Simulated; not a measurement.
Species: SbF (charge 0, triplet). SMILES: [F][Sb]
Geometry: optimised at B3LYP-D3(BJ)/def2-TZVP.

Parts of the frozen-core correlation energy in def2-SVP (hartree). Frozen orbitals: 10; correlated occupied orbitals by spin: 7 and 5; virtual: 23 and 25.

| term | value |
|---|---|
| reference (HF) | -338.62514 |
| MP2 opposite-spin | -0.17890 |
| MP2 same-spin | -0.06682 |
| CCSD correlation | -0.25790 |
| (T) | -0.00470 |
| CCSDT minus CCSD(T) | -0.00051 |
| CCSDT(Q) minus CCSD(T) | -0.00118 |
| T1 diagnostic | 0.020 |
| largest doubles amplitude | 0.061 |
| <S^2> of the reference | 2.018 |
